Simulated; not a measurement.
The platinum ion Pt3+, configuration [Xe] 4f14 5d7. Calculated with a radial shooting solver on a logarithmic mesh with Libxc functionals: Dirac Kohn-Sham, PBE, spin-unpolarised, spherical densities, finite nucleus; open shells are shared between the two j in proportion to 2j + 1; Fermi nuclear charge, rms radius 5.427 fm.

Normalised radial functions P(r) = r R(r) (large component), r in bohr:

```
   r/bohr * 5p1/2, o 5d3/2, + 6s1/2 (the largest magnitude, 1.12, reaches the edge; | marks zero, & curves that meet)
 0.001361                             &+
 0.001845                             &+
   0.0025                             o&
 0.003361                             o*+
 0.004555                             o*+
 0.006173                             o &
   0.0083                             o &
  0.01125                             o +*
  0.01524                             o+   *
   0.0205                             +o    *
  0.02778                            +|o     *
  0.03765                          +  | o    *
  0.05062                          +  |   o*
   0.0686                           + *     o
  0.09297                      *      | +    o
    0.125                   *         |   +  o
   0.1694                       *     |  &
   0.2296                         o + |    *
   0.3087                   o   +     |              *
   0.4183                    o     +  |         *
   0.5669                    *        o    +
   0.7684    *                        |         +  o
    1.033  *                          |  +                 o
      1.4            *       +        |                    o
    1.897           +          *      |              o
    2.551            +              * |       o
    3.457                    +        *  o
    4.686                          +  *o
      6.3                             &
    8.538                             &
```

5p1/2: eigenvalue -101.85 eV, 3 radial nodes at r = 0.0681, 0.202, 0.498 bohr, <r> = 1.03 bohr, 90 % of the charge inside 1.49 bohr. 5d3/2: eigenvalue -39.731 eV, 2 radial nodes at r = 0.194, 0.565 bohr, <r> = 1.46 bohr, 90 % of the charge inside 2.21 bohr. 6s1/2 (empty): eigenvalue -32.333 eV, 5 radial nodes at r = 0.0202, 0.0810, 0.209, 0.474, 1.13 bohr, <r> = 2.34 bohr, 90 % of the charge inside 3.34 bohr.

The calculation behind this needed 0.17 s on one thread (processor not recorded).
